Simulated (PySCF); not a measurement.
A GIAO shielding run with PySCF 2.14.0 with density-fitted response routines (density fitting, non-relativistic, gas phase) on `[SiH3]N([SiH3])[C@@H]1C[CH2][AlH][CH2]1`, C$_{4}$H$_{14}$AlNSi$_{2}$:

```
$ OMP_NUM_THREADS=1 python probes_run.py task.json out

{"job": {"kind": "nmr", "xc": "PBE0", "basis": "pcSseg-1"}, "charge": 0, "multiplicity": 1}
Si    -1.981001    -0.708539     1.173320
N     -1.254363    -0.054778    -0.274495
Si    -2.173573     0.612265    -1.598507
C      0.205386     0.120924    -0.370181
C      0.971142    -1.111769     0.147366
C      2.491686    -0.915226     0.038063
Al     2.653345     1.007351     0.434751
C      0.732377     1.402275     0.303213
H     -3.448044    -0.453271     1.088764
H     -1.443496    -0.051388     2.408601
H     -1.763994    -2.180906     1.335973
H     -2.058179     2.104815    -1.690540
H     -1.664005     0.061444    -2.895215
H     -3.610169     0.251413    -1.426770
H      0.448037     0.193177    -1.450880
H      0.612182    -2.008111    -0.386752
H      0.702930    -1.262436     1.211429
H      2.827272    -1.102037    -1.000791
H      3.053936    -1.625512     0.663896
H      3.911921     1.926543     0.753605
H      0.320417     1.462476     1.330887
H      0.396211     2.314618    -0.213260
```

Hardware: 1 thread of an Arm Neoverse N1, shared host. The job also computes population analyses, field gradients, ring-centre shieldings.

(1) How large is the calculation?

(2) How long does it take, and how much memory does it need?

(3) And these other runs on the same molecule and hardware: GIAO shielding at HF/pcSseg-1?

Answers

(1) 86 electrons, 227 basis functions and 1243 auxiliary functions.

(2) 120 s of wall time, with 13 SCF cycles and 5 response iterations; peak memory 1.1 GiB. Times on a shared host scatter by some tens of per cent.

(3) HF/pcSseg-1: 227 functions, 50 s.
